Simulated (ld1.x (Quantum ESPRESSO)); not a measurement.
## Pd ultrasoft: all-electron and pseudo phase curves

| Item | Value |
| --- | --- |
| Element | palladium (Pd) |
| Generator | ld1.x (Quantum ESPRESSO) 7.5 |
| Type | ultrasoft |
| Functional | LDA (PZ) |
| Relativity | scalar-relativistic |
| Frozen core | [Ar] 3d10 |
| Valence charge | 18 |
| Reference configuration | 4s2 4p6 4d9.75 5s0 5p0 (charge +0.25) |
| Partial waves | 4s (bound): rcut 1.40, rcutus 1.85 bohr; 5s (bound, empty): rcut 1.40, rcutus 1.85 bohr; 4p (bound): rcut 1.40, rcutus 1.60 bohr; 5p (bound, empty): rcut 1.40, rcutus 1.60 bohr; 4d (bound): rcut 1.25, rcutus 1.45 bohr; 4d channel at 0.5 Ry: rcut 1.25, rcutus 1.45 bohr; 4f channel at 0.5 Ry: rcut 1.65, rcutus 2.15 bohr; 4f channel at 1.25 Ry: rcut 1.65, rcutus 2.15 bohr |
| Local potential | all-electron potential smoothed inside 1.55 bohr (lloc = -1) |
| Core correction | Bessel-smoothed model core inside 0.85 bohr |
| Augmentation charge | PSQ, inside the norm-conserving radii |

The phase is arctan(r·u′/u) with u = r·R(r), unwrapped; energies in Ry, scanned from -8 to 5 Ry. A pole is an energy at which the radial function vanishes at the test radius. The pseudo phase is shifted by a multiple of π to meet the all-electron one at the reference energy, and phase errors are pseudo minus all-electron; the curves can meet again beyond the range given. Levels narrower than the energy grid can be missing from the lists of poles.

| channel | radius (bohr) | reference energy (Ry) | poles, all-electron | poles, pseudo | unbroken range about the reference energy with phases within 0.05 rad | phase error 1 Ry above the reference energy (rad) |
| --- | --- | --- | --- | --- | --- | --- |
| s | 2.35 | -0.40 | -6.44, 3.18 | -6.44, 3.22 | the whole range | +0.001 |
| p | 2.35 | -0.12 | -3.88, 4.66 | -3.88, -2.30, 4.26 | above -2.2 | -0.019 |
| d | 2.35 | -0.49 | -0.01 | -0.01 | the whole range | -0.000 |
| f | 2.35 | 0.50 | 3.99 | 4.05 | the whole range | -0.000 |

The ghost test of this file was not conclusive. Its overlap operator is not positive definite in a basis up to 400 Ry (lowest eigenvalue p -1.41), so the file is unfit for use: the generalised eigenproblem breaks down once the basis is large enough, and its test numbers describe a broken file.

Phases in the f channel:

```json
{"E (Ry)": "-8.00", "all-electron": "1.431", "pseudo": "1.431"}
{"E (Ry)": "-7.76", "all-electron": "1.429", "pseudo": "1.429"}
{"E (Ry)": "-7.52", "all-electron": "1.427", "pseudo": "1.428"}
{"E (Ry)": "-7.28", "all-electron": "1.425", "pseudo": "1.426"}
{"E (Ry)": "-7.04", "all-electron": "1.423", "pseudo": "1.423"}
{"E (Ry)": "-6.80", "all-electron": "1.421", "pseudo": "1.421"}
{"E (Ry)": "-6.56", "all-electron": "1.419", "pseudo": "1.419"}
{"E (Ry)": "-6.32", "all-electron": "1.417", "pseudo": "1.417"}
{"E (Ry)": "-6.08", "all-electron": "1.414", "pseudo": "1.414"}
{"E (Ry)": "-5.84", "all-electron": "1.411", "pseudo": "1.412"}
{"E (Ry)": "-5.60", "all-electron": "1.409", "pseudo": "1.409"}
{"E (Ry)": "-5.36", "all-electron": "1.406", "pseudo": "1.406"}
{"E (Ry)": "-5.12", "all-electron": "1.403", "pseudo": "1.403"}
{"E (Ry)": "-4.88", "all-electron": "1.400", "pseudo": "1.400"}
{"E (Ry)": "-4.64", "all-electron": "1.396", "pseudo": "1.397"}
{"E (Ry)": "-4.40", "all-electron": "1.393", "pseudo": "1.393"}
{"E (Ry)": "-4.16", "all-electron": "1.389", "pseudo": "1.389"}
{"E (Ry)": "-3.92", "all-electron": "1.385", "pseudo": "1.385"}
{"E (Ry)": "-3.68", "all-electron": "1.381", "pseudo": "1.381"}
{"E (Ry)": "-3.44", "all-electron": "1.376", "pseudo": "1.376"}
{"E (Ry)": "-3.20", "all-electron": "1.371", "pseudo": "1.371"}
{"E (Ry)": "-2.96", "all-electron": "1.366", "pseudo": "1.366"}
{"E (Ry)": "-2.72", "all-electron": "1.360", "pseudo": "1.360"}
{"E (Ry)": "-2.48", "all-electron": "1.354", "pseudo": "1.354"}
{"E (Ry)": "-2.24", "all-electron": "1.347", "pseudo": "1.347"}
{"E (Ry)": "-2.00", "all-electron": "1.339", "pseudo": "1.339"}
{"E (Ry)": "-1.76", "all-electron": "1.331", "pseudo": "1.331"}
{"E (Ry)": "-1.52", "all-electron": "1.322", "pseudo": "1.322"}
{"E (Ry)": "-1.28", "all-electron": "1.312", "pseudo": "1.312"}
{"E (Ry)": "-1.04", "all-electron": "1.300", "pseudo": "1.300"}
{"E (Ry)": "-0.80", "all-electron": "1.287", "pseudo": "1.287"}
{"E (Ry)": "-0.56", "all-electron": "1.271", "pseudo": "1.271"}
{"E (Ry)": "-0.32", "all-electron": "1.253", "pseudo": "1.253"}
{"E (Ry)": "-0.08", "all-electron": "1.232", "pseudo": "1.232"}
{"E (Ry)": "0.16", "all-electron": "1.206", "pseudo": "1.206"}
{"E (Ry)": "0.40", "all-electron": "1.175", "pseudo": "1.175"}
{"E (Ry)": "0.64", "all-electron": "1.134", "pseudo": "1.134"}
{"E (Ry)": "0.88", "all-electron": "1.081", "pseudo": "1.081"}
{"E (Ry)": "1.12", "all-electron": "1.007", "pseudo": "1.007"}
{"E (Ry)": "1.36", "all-electron": "0.900", "pseudo": "0.900"}
{"E (Ry)": "1.60", "all-electron": "0.733", "pseudo": "0.733"}
{"E (Ry)": "1.84", "all-electron": "0.456", "pseudo": "0.456"}
{"E (Ry)": "2.08", "all-electron": "0.013", "pseudo": "0.014"}
{"E (Ry)": "2.32", "all-electron": "-0.510", "pseudo": "-0.508"}
{"E (Ry)": "2.56", "all-electron": "-0.904", "pseudo": "-0.902"}
{"E (Ry)": "2.80", "all-electron": "-1.145", "pseudo": "-1.142"}
{"E (Ry)": "3.04", "all-electron": "-1.294", "pseudo": "-1.290"}
{"E (Ry)": "3.28", "all-electron": "-1.395", "pseudo": "-1.389"}
{"E (Ry)": "3.52", "all-electron": "-1.468", "pseudo": "-1.461"}
{"E (Ry)": "3.76", "all-electron": "-1.525", "pseudo": "-1.516"}
{"E (Ry)": "4.00", "all-electron": "-1.573", "pseudo": "-1.561"}
{"E (Ry)": "4.24", "all-electron": "-1.616", "pseudo": "-1.601"}
{"E (Ry)": "4.48", "all-electron": "-1.657", "pseudo": "-1.637"}
{"E (Ry)": "4.72", "all-electron": "-1.698", "pseudo": "-1.671"}
{"E (Ry)": "4.96", "all-electron": "-1.744", "pseudo": "-1.706"}
```

Time and hardware: the run behind this needed 2.4 s of wall time on one thread (processor not recorded).
